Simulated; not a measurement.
A set of 12 reactions (ligand exchange), with CCSD(T)/CBS values in kJ/mol:

| reaction | ΔE |
| --- | --- |
| `[CH3][Ge]([F])([F])[Cl]` + H–F → `[F][Ge]([F])([F])[Cl]` + CH₄ | -36.7 |
| `O[SiH](O)[O][GeH3]` + HBr → `O[SiH](O)Br` + `[OH][GeH3]` | 30.3 |
| `O[SiH](F)[SiH](Cl)Cl` + HCl → `O[SiH](Cl)[SiH](Cl)Cl` + H–F | 38.4 |
| `BC([SiH3])C#C` + `S[CH2][GeH3]` → `BS[CH2][GeH3]` + `C#CC[SiH3]` | -88.1 |
| `C[CH2][Ge][F]` + HBr → `[F][Ge][Br]` + `CC` | -158.0 |
| `C[O][GeH]([Cl])[S]C` + `O[SiH3]` → `C[O][GeH]([Cl])[O][SiH3]` + CH₃SH | -3.1 |
| `S[SiH2]CCl` + HCl → `ClC[SiH2]Cl` + H₂S | -39.0 |
| `C[SiH2]B[NH][AlH2]` + `O[SiH3]` → `C[SiH2]BO[SiH3]` + `[NH2][AlH2]` | -15.3 |
| `C#CB[SiH2][SeH]` + H–F → `C#CBF` + `[SiH3][SeH]` | -141.1 |
| `[SiH3][SiH2]CCl` + `[NH2][GeH3]` → `[SiH3][SiH2][NH][GeH3]` + `CCl` | -62.9 |
| `[F][Ga]([Cl])[GeH3]` + `CBS` → `CB[S][GeH3]` + `[F][GaH][Cl]` | 7.7 |
| `O[SiH](Br)[O][AlH2]` + `C=N` → `C=N[SiH](O)Br` + `[OH][AlH2]` | 89.0 |

Gas-phase electronic energies from the program, PBE0-D4/def2-TZVP geometries. CCSD(T)/CBS adds triple-zeta CCSD(T) − MP2 to the extrapolated MP2 energy (def2 sets, frozen cores). This one scheme is used for every species. Functionals use def2-TZVPP. For Br, Ga, Ge, Se outer-core shells are correlated without core-valence functions, which leaves a few kJ/mol of doubt a bond. Scalar relativity is left out up to krypton. Each species was taken in one conformer, which may not be the lowest. Close contacts that the SMILES don't draw, and that count in the energies: Se···B 2.28 Å in `C#CB[SiH2][SeH]`.

Problem. Give the mean, mean absolute and largest difference (level minus CCSD(T)/CBS, kJ/mol) for: PBE-D4, r2SCAN-D4, ωB97X-V, ωB97M-V, B2PLYP, PBE, r2SCAN, HF/def2-TZVPP, MP2/def2-TZVPP, CCSD/def2-TZVPP, HF/def2-QZVPP, MP2/def2-QZVPP, SCS-MP2/def2-QZVPP, HF/CBS(def2). (An estimate is asked.)

Solution. Computed: 
| level | mean | mean absolute | largest |
| --- | --- | --- | --- |
| PBE-D4 | 1.1 | 9.3 | 26.3 |
| r2SCAN-D4 | -2.2 | 4.5 | -15.2 |
| ωB97X-V | -3.0 | 3.9 | -13.8 |
| ωB97M-V | -2.1 | 3.1 | -10.3 |
| B2PLYP | -4.0 | 5.9 | -18.5 |
| PBE | -0.2 | 8.7 | 16.4 |
| r2SCAN | -2.6 | 4.8 | -16.2 |
| HF/def2-TZVPP | -12.5 | 19.8 | -84.1 |
| MP2/def2-TZVPP | -0.8 | 2.8 | 7.9 |
| CCSD/def2-TZVPP | -1.2 | 5.1 | -14.9 |
| HF/def2-QZVPP | -12.8 | 21.1 | -85.4 |
| MP2/def2-QZVPP | -0.8 | 3.1 | 9.2 |
| SCS-MP2/def2-QZVPP | -3.0 | 4.1 | -10.3 |
| HF/CBS(def2) | -12.9 | 21.3 | -85.6 |

The largest T1 diagnostic in the set is 0.015, for `C#CBF` (customary mark 0.02).

CCSD(T)/CBS is a level of theory with its own doubt, and the functionals carry their triple-zeta basis error, so these figures describe this set and don't rank the functionals.

Wall times of runs on species here (2 to 14 atoms): PBE-D4/def2-TZVPP single point (43 runs), 0.2 to 5.5 s each on 2 to 4 threads, plus one NVIDIA H100 GPU for 3 of the runs; r2SCAN-D4/def2-TZVPP single point (43 runs), 0.45 to 28 s each on 2 to 4 threads, plus one NVIDIA H100 GPU for 3 of the runs; wB97X-V/def2-TZVPP single point (43 runs), 0.4 to 17 s each on 2 to 4 threads, plus one NVIDIA H100 GPU for 3 of the runs; MP2/def2-QZVPP single point (31 runs), 4.3 to 39 s each on 2 to 4 threads, plus one NVIDIA H100 GPU for 4 of the runs; CCSD(T)/def2-QZVPP single point (12 runs), 0.75 s to 4.8 min each on 2 to 4 threads; PBE0-D4/def2-TZVP vibrational analysis (30 runs), 1.2 s to 4 min each on 2 to 4 threads. They ran on various AMD EPYC, Arm Neoverse and Intel Xeon processors (where recorded). Some hosts and some GPUs were shared, and the program was a development build.
